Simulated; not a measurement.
Isoelectronic series with 15 electrons, all held in the configuration [Ne] 3s2 3p3, which need not be the ground one along the series. Method: scalar-relativistic Kohn-Sham, r2SCAN, spin-polarised, spherical densities, finite nucleus; open shells are filled with parallel spins first (spin-orbit coupling, left out, can overturn this in heavy ions); meta-GGA in the generalised Kohn-Sham scheme; Fermi nuclear charge, rms radius of each element as measured or else 0.836 A^(1/3) + 0.57 fm; computed with a radial shooting solver on a logarithmic mesh with Libxc functionals. Total energies (hartree) and orbital eigenvalues (eV) (* marks an orbital that is empty in some or all of the ions):

| ion | E (hartree) | 3p down* | 3p up | 3s down |
|---|---|---|---|---|
| P | -342.10912 | -3.2457 | -6.6845 | -12.0273 |
| V8+ | -926.66306 | -183.4322 | -193.2963 | -212.5963 |
| Ga16+ | -1812.77124 | -564.3765 | -580.2946 | -616.7669 |
| Ag32+ | -4526.39846 | -1926.081 | -1954.104 | -2047.137 |
| Cs40+ | -6381.9772 | -2914.510 | -2948.658 | -3092.107 |
| Eu48+ | -8596.4534 | -4115.555 | -4155.907 | -4375.922 |
| Lu56+ | -11197.2300 | -5536.597 | -5583.261 | -5919.030 |
| Au64+ | -14220.3554 | -7186.472 | -7239.601 | -7748.942 |
| Fr72+ | -17713.0228 | -9075.612 | -9135.426 | -9902.731 |
| Am80+ | -21739.7206 | -11216.18 | -11283.02 | -12431.95 |
| Lr88+ | -26391.5168 | -13622.27 | -13696.67 | -15410.63 |
| Rg96+ | -31796.3858 | -16310.15 | -16392.97 | -18945.54 |

Timing: 12 timed runs behind this took 0.12 to 0.2 s of wall time each (median 0.13 s), on one thread (processor not recorded).
